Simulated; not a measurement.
[closo-1-(NCS)B7H6]2- (CH₆B₇NS²⁻), relaxed as a singlet with RKS PBE-D4/def2-SVPD, starting from the GFN2-xTB geometry. Force threshold 0.02 eV/Å.

A multiply charged anion in the gas phase is held together partly by the finite basis. The highest occupied level of the charge -2 singlet lies above zero (up to 2.59 eV). The electron is either unbound and held by the finite basis, or the level is raised by self-interaction error.

Start:

Cartesian coordinates in Å:
```
B 0.960 -1.033 0.558
B -0.359 -1.435 -0.337
B 0.211 0.281 -0.439
B -0.870 0.869 0.888
B -1.490 -0.260 -0.134
B -0.654 -0.859 1.348
B 0.645 0.391 1.316
H 2.001 -1.673 0.632
H -0.472 -2.427 -1.046
N 0.747 0.986 -1.542
C 1.197 1.576 -2.464
S 1.816 2.384 -3.729
H -1.430 1.895 1.253
H -2.593 -0.222 -0.664
H -1.118 -1.473 2.306
H 1.408 0.999 2.054
```

Problem. Estimate the energy that the relaxation releases and the steps that it takes.

Solution. 2.9 kcal/mol, in 5 steps; 38 s on 4 threads of Intel Xeon on a shared host. No frequencies were taken in this run, so the end may be a saddle point.

Problem. Does the start keep its bonding and symmetry?

Solution. By distances, no bond broke or formed. The bond that changes most is B3–N10, from 1.42 to 1.49 Å (atoms count from 1). Point group C5v at the start, C5v at the end, both within 0.05 Å.

Problem. Predict the relaxed structure.

Solution. 
```xyz
16

B     0.977   -1.052    0.569
B    -0.366   -1.461   -0.343
B     0.201    0.265   -0.416
B    -0.885    0.885    0.905
B    -1.516   -0.264   -0.136
B    -0.661   -0.870    1.362
B     0.655    0.398    1.340
H     2.020   -1.690    0.641
H    -0.477   -2.451   -1.056
N     0.763    1.006   -1.574
C     1.214    1.598   -2.499
S     1.838    2.418   -3.782
H    -1.443    1.914    1.264
H    -2.617   -0.223   -0.671
H    -1.125   -1.482    2.320
H     1.422    1.008    2.075
```
Bond lengths: 15 × B–B 1.67 to 1.83 Å; 1 × C–N 1.19 Å; 1 × C–S 1.64 Å; 1 × B–N 1.49 Å; 6 × B–H 1.22 to 1.23 Å.
